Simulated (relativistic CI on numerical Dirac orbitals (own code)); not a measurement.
What each ingredient does to the levels of Bh⁴⁰⁺

Base calculation: Dirac-Coulomb-Breit CI, KLI orbitals optimised for each configuration, model QED (radiative potential, 1s self-energy scaled to tabulated hydrogen-like ionisation energies), unscaled Slater integrals.

Configurations in the expansion (outside the closed core [Kr] 4d10): 4f14 5s2 5p5, 4f14 5s 5p6, 4f14 5s2 5p4 5d, 4f14 5s2 5p4 5f, 4f14 5s 5p5 5d, 4f14 5s2 5p4 5g, 4f14 5s 5p5 5f, 4f14 5s2 5p3 5d 5f, 4f13 5s2 5p6, 4f14 5s 5p5 5g, 4f14 5s2 5p4 6s, 4f14 5p6 5d, 4f14 5s 5p4 5d2. Double excitations out of closed p, d and f shells are left out; levels of such configurations are missing from the list, as are those of other unlisted configurations, and high levels can miss mixing partners.

Variants: (1) valence Slater integrals scaled by 0.9; (2) one mean potential for all configurations. Shifts of the energy above 4f14 5s2 5p5 2P°_3/2, in eV, for the lowest level and the first level of each name with at least 55 % of one term (blank where a level changes its place among those of its configuration and J or its character, or is not in the variant):

```tsv
Level	Base	Δ(1)	Δ(2)
4f14 5s2 5p5 2P°_3/2	0.000	0.000	0.000
4f14 5s2 5p4 5d 2D_3/2	157.106	-0.227	-0.165
4f14 5s2 5p4 5d 4F_9/2	179.382	+0.739	-0.162
4f14 5s2 5p4 5d 2P_1/2	182.895	+0.513	-0.161
4f14 5s2 5p5 2P°_1/2	190.574	+0.136	-0.033
4f14 5s 5p6 2S_1/2	295.228	+1.280	-0.102
4f14 5s2 5p4 5d 4D_1/2	331.983	+1.448	-0.156
4f14 5s2 5p4 5d 2G_7/2	339.910	+0.654	-0.158
4f14 5s2 5p4 5d 2G_9/2	371.711	+0.721	-0.156
4f14 5s2 5p4 5f 4D°_1/2	376.813	+0.226	-0.308
4f14 5s2 5p4 5f 4G°_11/2	384.586	+0.219	-0.309
4f14 5s2 5p4 5f 2F°_7/2	391.638	-0.543	-0.305
4f14 5s 5p5 5d 4P°_1/2	440.207	+1.267	-0.256
4f14 5s 5p5 5d 4P°_3/2	444.886	+0.842	-0.258
4f14 5s2 5p4 6s 4P_5/2	455.384	+0.076	-0.482
4f14 5s2 5p4 6s 2P_3/2	457.948	-0.182	-0.468
4f14 5s 5p5 5d 2P°_1/2	459.584	-0.724	-0.266
4f14 5s 5p5 5d 2F°_5/2	460.714	-0.834	-0.266
4f14 5s2 5p4 6s 2S_1/2	464.219	-0.797	-0.484
4f14 5s 5p5 5d 4F°_9/2	474.346	+1.053	-0.246
4f14 5s 5p5 5d 4D°_7/2	481.795	+0.298	-0.249
4f14 5s 5p5 5d 2F°_7/2	491.650	-0.657	-0.253
```

At this charge energies of transitions that change n are usually good to better than 1 %, and those within a shell (Δn = 0) to a few per cent.

Ionisation energy from the two ground configurations alone: base 1555.1 eV.

LS names give the leading component of a level, which can be under half, so a name can repeat, a term be missing and a line seem to break the LS rules.

Timing: 3 timed runs behind this needed 0.89 to 1.7 s of wall time each, on one thread of Arm Neoverse N1. The hosts were shared, so the times are rough.
